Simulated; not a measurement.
Sb11+, 40 electrons, occupied as [Ar] 3d10 4s2 4p(1/2: 2, 3/2: 3) 4d(3/2: 4, 5/2: 1) (not the ground configuration).

Calculated with a radial shooting solver on a logarithmic mesh with Libxc functionals: Dirac Kohn-Sham, PBE, spin-unpolarised, spherical densities, finite nucleus; Fermi nuclear charge, rms radius 4.6802 fm.

Energy parts (hartree):
part                        energy
total                  -6441.14762
kinetic                 6799.61835
electron-nucleus      -15317.95090
Hartree                 2239.90324
exchange-correlation    -162.71830

Orbitals (lengths in bohr, moments of r in powers of bohr):
| orbital | occ. | eigenvalue (hartree) | <r^4> | <r> | <r^2> | small-component weight |
|---|---|---|---|---|---|---|
| 1s1/2 | 2 | -1121.221 | 3.125e-06 | 0.02842 | 0.001094 | 3.52e-02 |
| 2s1/2 | 2 | -177.5982 | 0.0005381 | 0.1222 | 0.01766 | 7.47e-03 |
| 2p1/2 | 2 | -166.7022 | 0.0003457 | 0.1032 | 0.01310 | 7.49e-03 |
| 2p3/2 | 4 | -157.4444 | 0.0004090 | 0.1087 | 0.01440 | 7.14e-03 |
| 3s1/2 | 2 | -41.26649 | 0.02348 | 0.3294 | 0.1242 | 2.19e-03 |
| 3p1/2 | 2 | -36.81598 | 0.02258 | 0.3198 | 0.1189 | 2.13e-03 |
| 3p3/2 | 4 | -35.09669 | 0.02571 | 0.3310 | 0.1271 | 2.04e-03 |
| 3d3/2 | 4 | -27.25527 | 0.02134 | 0.3017 | 0.1079 | 1.92e-03 |
| 3d5/2 | 6 | -26.89650 | 0.02222 | 0.3053 | 0.1103 | 1.89e-03 |
| 4s1/2 | 2 | -12.90205 | 0.5908 | 0.7557 | 0.6423 | 6.66e-04 |
| 4p1/2 | 2 | -11.32355 | 0.6969 | 0.7811 | 0.6905 | 6.18e-04 |
| 4p3/2 | 3 | -10.95593 | 0.7755 | 0.8029 | 0.7292 | 5.93e-04 |
| 4d3/2 | 4 | -8.35664 | 1.127 | 0.8648 | 0.8573 | 4.93e-04 |
| 4d5/2 | 1 | -8.29154 | 1.161 | 0.8716 | 0.8706 | 4.87e-04 |

The highest occupied level is 4d5/2 at -225.62 eV. The electron density at the nucleus is 2.09e+05 e/bohr^3. The density falls to 0.001 e/bohr^3 at r = 2.08 bohr.

Cost: the run behind this took 0.14 s (wall time) on one thread (processor not recorded).
